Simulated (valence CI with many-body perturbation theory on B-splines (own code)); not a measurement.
# Og XXXVII: calculated level list

Level of theory: valence CI with perturbative core correlation (CI+MBPT): four valence electrons over a frozen Dirac-Fock core [Xe] 4f14 5d10, radial functions for each j: 7 s, 7 p, 7 d, 7 f, 4 g, 2 h, with the one-electron correlation potential Σ1, the two-electron term Σ2, the three-electron term Σ3, Breit, model QED; selected CI, second order for the rest, scaled by the run's own slope (own B-spline code, finite nucleus).

No measured spectrum was set against this ion. As an estimate, large intervals hold to a few tenths of a per cent, small ones and those within an open d or f shell to about a per cent. The start configuration was taken from a lighter ion of the sequence.

Levels 46 to 90 of 196, with energies above the lowest level, (5f5/2^4) J=4. "Leading %" is the weight of the configuration and term that name the level; weights of strongly mixed levels are sums over their largest components and can fall short. In the jj column 3d3/2^4 stands for four electrons in 3d with j = 3/2.

| No. | Configuration | Term | J | E (cm⁻¹) | Leading % | Second component | g | Leading jj |
| --- | --- | --- | --- | --- | --- | --- | --- | --- |
| 46 | 5f4 | 1I | 6 | 234930 | 31 | 28 % 5f4 3H | 1.069 | 5f5/2^2 5f7/2^2 (93 %) |
| 47 | 5f3 6s | 3F° | 3 | 237790 | 26 | 21 % 5f3 6s 5G° | 1.045 | 5f5/2^3 6s (95 %) |
| 48 | 5f4 | 1N | 10 | 242330 | 56 | 44 % 5f4 3M | 1.040 | 5f5/2^2 5f7/2^2 (97 %) |
| 49 | 5f4 | 3H | 4 | 242560 | 39 | 29 % 5f4 3F | 1.097 | 5f5/2^2 5f7/2^2 (99 %) |
| 50 | 5f4 | 3I | 5 | 245770 | 29 | 20 % 5f4 3H | 1.058 | 5f5/2^2 5f7/2^2 (86 %) |
| 51 | 5f4 | 3K | 6 | 246780 | 39 | 28 % 5f4 5G | 1.071 | 5f5/2^2 5f7/2^2 (95 %) |
| 52 | 5f4 | 5D | 2 | 250340 | 48 | 18 % 5f4 3F | 1.231 | 5f5/2^2 5f7/2^2 (93 %) |
| 53 | 5f4 | 3H | 5 | 252010 | 41 | 20 % 5f4 3G | 1.096 | 5f5/2^2 5f7/2^2 (91 %) |
| 54 | 5f4 | 3F | 3 | 253740 | 38 | 32 % 5f4 5D | 1.165 | 5f5/2^2 5f7/2^2 (92 %) |
| 55 | 5f4 | 3G | 4 | 254340 | 52 | 24 % 5f4 3H | 0.996 | 5f5/2^2 5f7/2^2 (96 %) |
| 56 | 5f4 | 3G | 3 | 254960 | 45 | 23 % 5f4 3F | 0.979 | 5f5/2^2 5f7/2^2 (93 %) |
| 57 | 5f4 | 1L | 8 | 259990 | 53 | 44 % 5f4 3K | 1.049 | 5f5/2^2 5f7/2^2 (99 %) |
| 58 | 5f4 | 5D | 0 | 260020 | 55 | 27 % 5f4 1S |  | 5f5/2^2 5f7/2^2 (94 %) |
| 59 | 5f4 | 3K | 7 | 263990 | 56 | 41 % 5f4 3I | 1.066 | 5f5/2^2 5f7/2^2 (98 %) |
| 60 | 5f4 | 3H | 5 | 274040 | 42 | 20 % 5f4 3G | 1.021 | 5f5/2^2 5f7/2^2 (90 %) |
| 61 | 5f4 | 3G | 3 | 274280 | 34 | 27 % 5f4 3F | 1.032 | 5f5/2^2 5f7/2^2 (93 %) |
| 62 | 5f3 6s | 5I° | 6 | 276190 | 68 | 16 % 5f3 6s 3I° | 1.069 | 5f5/2^2 5f7/2 6s (97 %) |
| 63 | 5f3 6s | 5I° | 5 | 277210 | 61 | 14 % 5f3 6s 3I° | 0.939 | 5f5/2^2 5f7/2 6s (95 %) |
| 64 | 5f4 | 1I | 6 | 277220 | 46 | 31 % 5f4 3I | 1.033 | 5f5/2^2 5f7/2^2 (94 %) |
| 65 | 5f4 | 3G | 4 | 279520 | 32 | 26 % 5f4 3F | 1.045 | 5f5/2^2 5f7/2^2 (93 %) |
| 66 | 5f4 | 3P | 2 | 280490 | 34 | 26 % 5f4 3F | 1.117 | 5f5/2^2 5f7/2^2 (91 %) |
| 67 | 5f4 | 3P | 1 | 285320 | 48 | 37 % 5f4 3D | 1.118 | 5f5/2^2 5f7/2^2 (92 %) |
| 68 | 5f3 6s | 3G° | 4 | 291340 | 33 | 23 % 5f3 6s 5I° | 0.953 | 5f5/2^2 5f7/2 6s (96 %) |
| 69 | 5f4 | 3K | 7 | 291820 | 47 | 39 % 5f4 5I | 1.066 | 5f5/2 5f7/2^3 (96 %) |
| 70 | 5f3 6s | 5F° | 2 | 296580 | 44 | 24 % 5f3 6s 5S° | 1.292 | 5f5/2^2 5f7/2 6s (98 %) |
| 71 | 5f3 6s | 5F° | 3 | 297520 | 47 | 21 % 5f3 6s 5G° | 1.092 | 5f5/2^2 5f7/2 6s (98 %) |
| 72 | 5f3 6s | 3I° | 5 | 298530 | 42 | 28 % 5f3 6s 3G° | 1.057 | 5f5/2^2 5f7/2 6s (100 %) |
| 73 | 5f4 | 3H | 4 | 298740 | 35 | 21 % 5f4 3G | 0.994 | 5f5/2^2 5f7/2^2 (76 %) |
| 74 | 5f4 | 5I | 8 | 300020 | 46 | 24 % 5f4 1L | 1.095 | 5f5/2 5f7/2^3 (94 %) |
| 75 | 5f4 | 3F | 2 | 303920 | 48 | 28 % 5f4 3P | 1.039 | 5f5/2^2 5f7/2^2 (72 %) |
| 76 | 5f3 6s | 3K° | 7 | 304940 | 41 | 33 % 5f3 6s 5I° | 1.076 | 5f5/2^2 5f7/2 6s (93 %) |
| 77 | 5f3 6s | 5F° | 1 | 308640 | 36 | 21 % 5f3 6s 5D° | 0.959 | 5f5/2^2 5f7/2 6s (96 %) |
| 78 | 5f4 | 3H | 6 | 309780 | 59 | 16 % 5f4 5G | 1.150 | 5f5/2^2 5f7/2^2 (64 %) |
| 79 | 5f3 6s | 3K° | 6 | 310030 | 61 | 30 % 5f3 6s 3I° | 0.924 | 5f5/2^2 5f7/2 6s (98 %) |
| 80 | 5f3 6s | 3F° | 2 | 311500 | 26 | 21 % 5f3 6s 5S° | 1.119 | 5f5/2^2 5f7/2 6s (96 %) |
| 81 | 5f3 6s | 1G° | 4 | 312340 | 34 | 25 % 5f3 6s 5F° | 1.094 | 5f5/2^2 5f7/2 6s (95 %) |
| 82 | 5f3 6s | 3G° | 3 | 313420 | 34 | 17 % 5f3 6s 5G° | 1.030 | 5f5/2^2 5f7/2 6s (96 %) |
| 83 | 5f4 | 3G | 4 | 316730 | 35 | 23 % 5f4 3H | 1.059 | 5f5/2 5f7/2^3 (77 %) |
| 84 | 5f3 6s | 5G° | 4 | 317320 | 51 | 15 % 5f3 6s 3G° | 1.158 | 5f5/2^2 5f7/2 6s (95 %) |
| 85 | 5f4 | 3I | 5 | 317660 | 24 | 23 % 5f4 5F | 1.105 | 5f5/2 5f7/2^3 (95 %) |
| 86 | 5f4 | 3D | 1 | 318760 | 56 | 27 % 5f4 3P | 0.715 | 5f5/2 5f7/2^3 (99 %) |
| 87 | 5f4 | 3L | 9 | 319160 | 73 | 27 % 5f4 3M | 1.081 | 5f5/2 5f7/2^3 (100 %) |
| 88 | 5f4 | 3F | 3 | 319710 | 40 | 36 % 5f4 3D | 1.191 | 5f5/2 5f7/2^3 (98 %) |
| 89 | 5f3 6s | 5D° | 0 | 320650 | 70 | 30 % 5f3 6s 3P° |  | 5f5/2^2 5f7/2 6s (100 %) |
| 90 | 5f3 6s | 3K° | 8 | 321340 | 42 | 26 % 5f3 6s 3L° | 1.088 | 5f5/2^2 5f7/2 6s (94 %) |

Where two levels of one J and parity lie close, their mixing, g and order are uncertain.

Run time: the run behind this took 4.1 min on one thread of Intel Xeon at 2.3 GHz. The host was shared with other jobs.
